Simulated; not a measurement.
## Molecular dynamics, step by step

CAgS₂ (charge +1), closed shell, revPBE-D4/def2-SVP. Settings (timestep in fs, temperature in K; T counts 6 degrees of freedom):

```yaml
hamiltonian: {xc: {name: revPBE}, dispersion: d4}
md: {n_steps: 80, timestep: 0.75, temperature: 700, ensemble: nvt_nose_hoover, seed: 401, initial_velocities: maxwell_boltzmann}
```

Start:

Ag1  (0.288, 0.075, -2.341)
S2  (-1.127, -0.210, -0.384)
C3  (-0.049, -0.016, 0.771)
S4  (0.888, 0.151, 1.954)
(Å)

| step | time (fs) | potential energy less the start (meV) | kinetic energy (meV) | T (K) |
| --- | --- | --- | --- | --- |
| 0 | 0.00 | 0.0 | 181.0 | 700 |
| 5 | 3.75 | -12.7 | 193.8 | 750 |
| 10 | 7.50 | 1.7 | 179.3 | 694 |
| 15 | 11.25 | 21.3 | 159.6 | 617 |
| 20 | 15.00 | 79.9 | 101.2 | 392 |
| 25 | 18.75 | 123.6 | 57.8 | 223 |
| 30 | 22.50 | 106.9 | 74.5 | 288 |
| 35 | 26.25 | 72.5 | 109.3 | 423 |
| 40 | 30.00 | 45.8 | 136.8 | 529 |
| 45 | 33.75 | 9.3 | 174.3 | 674 |
| 50 | 37.50 | 12.9 | 171.8 | 665 |
| 55 | 41.25 | 58.5 | 127.6 | 494 |
| 60 | 45.00 | 56.4 | 130.6 | 505 |
| 65 | 48.75 | 65.6 | 122.7 | 475 |
| 70 | 52.50 | 65.3 | 124.2 | 481 |
| 75 | 56.25 | 61.6 | 129.2 | 500 |
| 80 | 60.00 | 110.0 | 82.4 | 319 |

Step 30, positions (Å) and forces (eV/Å):

| atom | x | y | z | Fx | Fy | Fz |
| --- | --- | --- | --- | --- | --- | --- |
| Ag1 | 0.298 | 0.076 | -2.384 | -0.143 | -0.007 | 0.183 |
| S2 | -1.187 | -0.248 | -0.353 | 1.401 | 0.813 | 1.159 |
| C3 | -0.063 | 0.132 | 0.829 | -0.585 | -1.208 | -0.548 |
| S4 | 0.920 | 0.128 | 2.048 | -0.673 | 0.402 | -0.795 |

Step 50, positions (Å) and forces (eV/Å):

| atom | x | y | z | Fx | Fy | Fz |
| --- | --- | --- | --- | --- | --- | --- |
| Ag1 | 0.302 | 0.078 | -2.410 | -0.211 | -0.035 | 0.314 |
| S2 | -1.158 | -0.225 | -0.278 | -0.322 | 0.063 | -0.794 |
| C3 | -0.081 | 0.025 | 0.873 | -0.380 | -0.294 | -0.716 |
| S4 | 0.885 | 0.141 | 2.044 | 0.912 | 0.265 | 1.195 |

Step 65, positions (Å) and forces (eV/Å):

```csv
atom,x,y,z,Fx,Fy,Fz
Ag1,0.303,0.078,-2.426,-0.210,-0.054,0.342
S2,-1.148,-0.202,-0.253,-1.317,-0.337,-1.876
C3,-0.088,-0.096,0.890,1.238,0.557,1.100
S4,0.876,0.162,2.067,0.289,-0.165,0.434
```

Last step (80):

```csv
atom,x (Å),y (Å),z (Å)
Ag1,0.3006,0.0779,-2.4385
S2,-1.1696,-0.1898,-0.2787
C3,-0.0440,-0.1734,0.9340
S4,0.8873,0.1792,2.1170
```

The run took about 56 s on 4 CPU threads of an Arm Neoverse V1 (shared host).
